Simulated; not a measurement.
Gas-phase electronic energies from the program, PBE0-D4/def2-TZVP geometries. CCSD(T)/CBS adds triple-zeta CCSD(T) − MP2 to the extrapolated MP2 energy (def2 sets, frozen cores). DFT in def2-TZVPP. B3LYP here is the variant with VWN-RPA as its local correlation; programs differ in this. Each species was taken in one conformer, which may not be the lowest.

`B[SiH]([SiH3])Cl` + `COC(O)S` → `BSC(O)OC` + `[SiH3][SiH2]Cl`  (cleavage of the B–Si bond)

CCSD(T)/CBS gives -30.0 kcal/mol.

(1) Another level gave -30.4 kcal/mol. Which?
A. HF/def2-TZVPP
B. B3LYP-D4/def2-TZVPP
C. ωB97X-V/def2-TZVPP
D. MP2/def2-TZVPP

Largest T1 diagnostic among the species: 0.014.

Answers

(1) B. B3LYP-D4 -30.4, MP2/def2-TZVPP -31.7, ωB97X-V -29.2, HF/def2-TZVPP -27.7 kcal/mol.

In def2-TZVPP, CCSD(T) changes the Hartree–Fock value by −2.3 kcal/mol (the triples alone add −1.0 kcal/mol) and MP2 changes it by −4.0 kcal/mol.

CCSD(T)/CBS has its own doubt, a few kJ/mol and more with outer-core shells, so smaller differences from it don't rank the levels.

Wall-clock times of runs on species here: PBE0-D4/def2-TZVP vibrational analysis (2 runs), 69 s to 3.1 min each. They ran on 2 threads of Arm Neoverse V2 (where recorded). Some shared hosts; development build.
